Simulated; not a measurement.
Series CoX2: binding per atom (eV) at several levels, gas phase, relaxed structures. Binding counts from free atoms in the multiplicity of their measured ground term, without zero-point energy. Names give formal oxidation states. A dash marks a value that wasn't run or was left out as unsound. The structures are stationary points that may keep the symmetry of their start. Remarks come from the PBE and PBE0 runs and from stability tests at other levels; not every state was tested.

```json
{"species": "CoF2", "state": "quartet", "geometry": "r2SCAN-D4/def2-TZVP", "PBE-D4/def2-SVP": "3.51", "r2SCAN-D4/def2-TZVP": "3.31", "PBE0-D4/def2-TZVP": "3.21", "HSE06-D4/def2-TZVP": "–", "BHLYP-D4/def2-TZVP": "3.10", "LC-ωPBE/def2-TZVP": "–", "remarks": "–"}
{"species": "CoCl2", "state": "quartet", "geometry": "PBE0-D4/def2-TZVP", "PBE-D4/def2-SVP": "2.90", "r2SCAN-D4/def2-TZVP": "2.75", "PBE0-D4/def2-TZVP": "2.66", "HSE06-D4/def2-TZVP": "2.66", "BHLYP-D4/def2-TZVP": "2.61", "LC-ωPBE/def2-TZVP": "2.57", "remarks": "–"}
{"species": "CoBr2", "state": "quartet", "geometry": "PBE0-D4/def2-TZVP", "PBE-D4/def2-SVP": "2.65", "r2SCAN-D4/def2-TZVP": "2.48", "PBE0-D4/def2-TZVP": "2.38", "HSE06-D4/def2-TZVP": "2.39", "BHLYP-D4/def2-TZVP": "2.35", "LC-ωPBE/def2-TZVP": "2.25", "remarks": "–"}
{"species": "Co(SH)2 (CoH2S2)", "state": "quartet", "geometry": "r2SCAN-D4/def2-TZVP", "PBE-D4/def2-SVP": "2.87", "r2SCAN-D4/def2-TZVP": "2.82", "PBE0-D4/def2-TZVP": "2.74", "HSE06-D4/def2-TZVP": "2.74", "BHLYP-D4/def2-TZVP": "2.67", "LC-ωPBE/def2-TZVP": "2.67", "remarks": "–"}
{"species": "CoMe2 (C2H6Co)", "state": "quartet", "geometry": "PBE0-D4/def2-TZVP", "PBE-D4/def2-SVP": "3.58", "r2SCAN-D4/def2-TZVP": "3.48", "PBE0-D4/def2-TZVP": "3.47", "HSE06-D4/def2-TZVP": "–", "BHLYP-D4/def2-TZVP": "3.41", "LC-ωPBE/def2-TZVP": "3.45", "remarks": "doublet lower at PBE"}
```

Q: Estimate the rows for Co(NH2)2 (CoN2H4) (quartet, PBE0-D4/def2-TZVP geometry); Co(OMe)2 (C2H6CoO2) (quartet, r2SCAN-D4/def2-SVP geometry).

A: 
| species | state | geometry | PBE-D4/def2-SVP | r2SCAN-D4/def2-TZVP | PBE0-D4/def2-TZVP | HSE06-D4/def2-TZVP | BHLYP-D4/def2-TZVP | LC-ωPBE/def2-TZVP |
| --- | --- | --- | --- | --- | --- | --- | --- | --- |
| Co(NH2)2 (CoN2H4) | quartet | PBE0-D4/def2-TZVP | 3.30 | 3.16 | 3.15 | 3.15 | 3.06 | 3.15 |
| Co(OMe)2 (C2H6CoO2) | quartet | r2SCAN-D4/def2-SVP | 3.98 | 3.81 | 3.76 | 3.77 | 3.63 | – |

Run times: 58 timed runs behind this (inputs of 3 to 11 atoms) took 2.3 s to 3.3 min of wall time each (median 12 s), on 2 to 4 threads of various AMD EPYC, Arm Neoverse and Intel Xeon processors. Among them: PBE-D4/def2-SVP single point (7 runs, 3 to 11 atoms), 2.3 to 20 s each on 2 to 4 threads; BHLYP-D4/def2-TZVP single point (9 runs, 3 to 11 atoms), 5 to 83 s each on 2 to 4 threads; r2SCAN-D4/def2-SVP relaxation (11 atoms), 31 s on 4 threads; r2SCAN-D4/def2-TZVP relaxation (2 runs, 3 to 5 atoms), 2.1 to 3.3 min each on 4 threads. Each time covers all that its run computed. The hosts were shared, so the times are rough. The program was a development build.
